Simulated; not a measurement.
Values are calculated unless marked as measured or tabulated.
All-electron atom: U LXXXVI in [He] 2s2 2p3 (the NIST ground configuration).

Level of theory: scalar-relativistic Kohn-Sham, SCAN, spin-polarised, spherical densities, finite nucleus; open shells are filled with parallel spins first (spin-orbit coupling, left out, can overturn this in heavy ions); meta-GGA in the generalised Kohn-Sham scheme; Fermi nuclear charge, rms radius 5.8571 fm (a radial shooting solver on a logarithmic mesh with Libxc functionals).

Energy parts (hartree):
| part | energy |
|---|---|
| total | -15147.7727 |
| kinetic | 19300.3577 |
| electron-nucleus | -34899.8839 |
| Hartree | 590.9448 |
| exchange-correlation | -139.1913 |

Orbitals (lengths in bohr, moments of r in powers of bohr; <r^-3> diverges for s and p1/2; r(max) is where P^2 peaks; r(90%) holds 90 % of the orbital's charge):
orbital  occ.  eigenvalue (hartree)      <r^2>    r(max)  r(90%)  <r^-3>
1s up       1             -4647.246  0.0002609  0.008122  0.0252       -
1s down     1             -4643.632  0.0002604  0.008119  0.0252       -
2s up       1             -1143.324   0.003710   0.04758  0.0870       -
2s down     1             -1137.328   0.003726   0.04764  0.0872       -
2p up       3             -1012.097   0.003245   0.04033  0.0840   50910

The highest occupied level is 2p up at -27541 eV. For comparison, the ionisation energy in NIST's Atomic Spectra Database is 26590 eV (theoretical). In exact Kohn-Sham theory the highest level is minus the ionisation energy; the functional's error, spin-orbit coupling or QED terms that a run lacks, the filling of open shells and the uncertainty of a tabulated value can all part the two. The density falls to 0.001 e/bohr^3 at r = 0.24 bohr.

Empty levels of this run are not shown, since the potential may be unsettled where no density lies.

Time and hardware: the run behind this took 0.11 s of wall time on one thread (processor not recorded).
